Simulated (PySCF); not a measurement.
Isomers of C5H5F3O2.

All values: PBE0/def2-SVPD (PySCF) at GFN2-xTB geometries, gas phase, one conformer each. Core orbitals are frozen in the response; Δα² is half the sum of the squared differences of the principal polarisabilities.

Question: Rank by HOMO–LUMO gap, highest first.
A. `[O:1]=[CH:2][O:3][C:4]1([C:5]([F:6])([F:7])[F:8])[CH2:9][CH2:10]1` with O1–C2–O3–C4 3°, C2–O3–C4–C5 92°
B. `[CH2:1]=[C:2]([C:3](=[O:4])[O:5][CH3:6])[C:7]([F:8])([F:9])[F:10]` with C1–C2–C3–O4 0°, C2–C3–O5–C6 180°
C. `[F:1][C:2]([F:3])([F:4])[O:5][C@@H:6]1[CH:7]=[CH:8][CH2:9][O:10]1` with C2–O5–C6–C7 178°, O5–C6–C7–C8 -108°, C7–C8–C9–O10 -7°, C8–C9–O10–C6 14°, O5–C6–O10–C9 99°
D. `[O:1]=[CH:2][CH2:3][O:4][CH2:5][C:6]([F:7])=[C:8]([F:9])[F:10]` with O1–C2–C3–O4 5°, C2–C3–O4–C5 -65°, C3–O4–C5–C6 -69°, O4–C5–C6–F7 87°
E. `[F:1][C:2]([F:3])([F:4])[O:5]/[CH:6]=[CH:7]/[C@H:8]1[CH2:9][O:10]1` with C2–O5–C6–C7 -1°, C6–C7–C8–C9 -66°
F. `[F:1][C:2]([F:3])([F:4])[O:5][C:6]1=[CH:7][O:8][CH2:9][CH2:10]1` with C2–O5–C6–C7 0°

Answer: A (8.22 eV), C (7.63 eV), E (7.19 eV), F (6.77 eV), B (6.64 eV), D (6.46 eV).

Question: Rank by HOMO energy, highest first.
A. `[F:1][C:2]([F:3])([F:4])[O:5][C@@H:6]1[CH:7]=[CH:8][CH2:9][O:10]1` with C2–O5–C6–C7 178°, O5–C6–C7–C8 -108°, C7–C8–C9–O10 -7°, C8–C9–O10–C6 14°, O5–C6–O10–C9 99°
B. `[CH2:1]=[C:2]([C:3](=[O:4])[O:5][CH2:6][F:7])[CH:8]([F:9])[F:10]` with C1–C2–C3–O4 -163°, C2–C3–O5–C6 -175°, C3–O5–C6–F7 95°, C1–C2–C8–F9 25°
C. `[O:1]=[CH:2][CH2:3][O:4][CH2:5][C:6]([F:7])=[C:8]([F:9])[F:10]` with O1–C2–C3–O4 5°, C2–C3–O4–C5 -65°, C3–O4–C5–C6 -69°, O4–C5–C6–F7 87°
D. `[CH2:1]=[C:2]([C:3](=[O:4])[O:5][CH3:6])[C:7]([F:8])([F:9])[F:10]` with C1–C2–C3–O4 0°, C2–C3–O5–C6 180°
E. `[F:1][C:2]([F:3])([F:4])[O:5][C:6]1=[CH:7][O:8][CH2:9][CH2:10]1` with C2–O5–C6–C7 0°

Answer: E (-6.44 eV), C (-7.64 eV), A (-8.26 eV), D (-8.69 eV), B (-9.00 eV).

All values together:

```json
{"SMILES": "FC(F)(F)O[C@@H]1C=CCO1", "μ (D)": "4.27", "HOMO (eV)": "-8.26", "LUMO (eV)": "-0.63", "α (Å³)": "9.87", "Δα (Å³)": "3.33"}
{"SMILES": "C=C(C(=O)OCF)C(F)F", "μ (D)": "2.31", "HOMO (eV)": "-9.00", "LUMO (eV)": "-2.24", "α (Å³)": "10.34", "Δα (Å³)": "3.99"}
{"SMILES": "C=C(C(=O)OC)C(F)(F)F", "μ (D)": "0.88", "HOMO (eV)": "-8.69", "LUMO (eV)": "-2.05", "α (Å³)": "10.33", "Δα (Å³)": "4.86"}
{"SMILES": "O=COC1(C(F)(F)F)CC1", "μ (D)": "2.84", "HOMO (eV)": "-8.67", "LUMO (eV)": "-0.45", "α (Å³)": "9.64", "Δα (Å³)": "1.62"}
{"SMILES": "O=CCOCC(F)=C(F)F", "μ (D)": "1.75", "HOMO (eV)": "-7.64", "LUMO (eV)": "-1.18", "α (Å³)": "10.41", "Δα (Å³)": "4.04"}
{"SMILES": "FC(F)(F)O/C=C/[C@H]1CO1", "μ (D)": "2.37", "HOMO (eV)": "-7.58", "LUMO (eV)": "-0.39", "α (Å³)": "10.13", "Δα (Å³)": "4.47"}
{"SMILES": "C[C@@H]1OC(=O)[C@H]1C(F)(F)F", "μ (D)": "4.36", "HOMO (eV)": "-8.76", "LUMO (eV)": "-0.57", "α (Å³)": "9.68", "Δα (Å³)": "2.61"}
{"SMILES": "FC(F)(F)OC1=COCC1", "μ (D)": "2.73", "HOMO (eV)": "-6.44", "LUMO (eV)": "0.33", "α (Å³)": "9.78", "Δα (Å³)": "3.46"}
```

Conformers: `[F:1][C:2]([F:3])([F:4])[O:5][C@@H:6]1[CH:7]=[CH:8][CH2:9][O:10]1` with C2–O5–C6–C7 178°, O5–C6–C7–C8 -108°, C7–C8–C9–O10 -7°, C8–C9–O10–C6 14°, O5–C6–O10–C9 99°; `[CH2:1]=[C:2]([C:3](=[O:4])[O:5][CH2:6][F:7])[CH:8]([F:9])[F:10]` with C1–C2–C3–O4 -163°, C2–C3–O5–C6 -175°, C3–O5–C6–F7 95°, C1–C2–C8–F9 25°; `[CH2:1]=[C:2]([C:3](=[O:4])[O:5][CH3:6])[C:7]([F:8])([F:9])[F:10]` with C1–C2–C3–O4 0°, C2–C3–O5–C6 180°; `[O:1]=[CH:2][O:3][C:4]1([C:5]([F:6])([F:7])[F:8])[CH2:9][CH2:10]1` with O1–C2–O3–C4 3°, C2–O3–C4–C5 92°; `[O:1]=[CH:2][CH2:3][O:4][CH2:5][C:6]([F:7])=[C:8]([F:9])[F:10]` with O1–C2–C3–O4 5°, C2–C3–O4–C5 -65°, C3–O4–C5–C6 -69°, O4–C5–C6–F7 87°; `[F:1][C:2]([F:3])([F:4])[O:5]/[CH:6]=[CH:7]/[C@H:8]1[CH2:9][O:10]1` with C2–O5–C6–C7 -1°, C6–C7–C8–C9 -66°; `[F:1][C:2]([F:3])([F:4])[O:5][C:6]1=[CH:7][O:8][CH2:9][CH2:10]1` with C2–O5–C6–C7 0°.

Timing: 8 timed runs behind this (TDDFT PBE0/def2-SVPD; inputs of 15 atoms) took 30 to 92 s of wall time each (median 60 s), on one thread of various AMD EPYC, Arm Neoverse and Intel Xeon processors. The hosts were shared, so the times are rough.
